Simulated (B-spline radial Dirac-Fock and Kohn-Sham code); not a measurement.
# Compton profile of Np⁶⁷⁺

System: the Np⁶⁷⁺ ion, configuration 1s2 2s2 2p6 3s2 3p6 3d8.

Method: the impulse approximation on Dirac-Fock orbitals of the configuration average with a finite nucleus. Computed with a B-spline atomic structure program. pz is in atomic units of momentum; subshell profiles are per electron, for a selection of subshells; open shells are spread over both j values by their weights.

```
 pz   J total   J 2p1/2   J 3p3/2   J 3d3/2   J 3d5/2
  0    0.6531    0.0125    0.0354    0.0228    0.0235
  1    0.6514    0.0125    0.0354    0.0228    0.0235
1.2    0.6506    0.0125    0.0354    0.0228    0.0235
1.4    0.6496    0.0125    0.0354    0.0228    0.0235
1.6    0.6486    0.0125    0.0354    0.0228    0.0235
1.8    0.6474    0.0125    0.0354    0.0228    0.0235
  2    0.6460    0.0125    0.0354    0.0228    0.0235
2.5    0.6420    0.0125    0.0353    0.0228    0.0235
  3    0.6370    0.0125    0.0352    0.0228    0.0235
  4    0.6245    0.0125    0.0348    0.0228    0.0235
  5    0.6084    0.0125    0.0341    0.0228    0.0235
  7    0.5663    0.0125    0.0313    0.0226    0.0233
 10    0.4847    0.0124    0.0239    0.0217    0.0223
 15    0.3390    0.0118    0.0104    0.0177    0.0178
 20    0.2259    0.0108   0.00346    0.0118    0.0115
 30    0.1058   0.00791   0.00171   0.00367   0.00332
 40   0.05484   0.00503   0.00137  0.000996  0.000836
 60   0.01913   0.00174  0.000400  8.90e-05  6.47e-05
100  0.004680  0.000245  3.02e-05  2.35e-06  1.28e-06
```

J(0) = 0.6531. The 3p3/2 subshell gives the largest part, 22 %.

Mean momentum ⟨p⟩ by subshell (a.u.): 1s1/2 114, 2s1/2 40.6, 2p1/2 52.5, 2p3/2 42.1, 3s1/2 20.8, 3p1/2 24.7, 3p3/2 21.7, 3d3/2 25.8, 3d5/2 24.9.
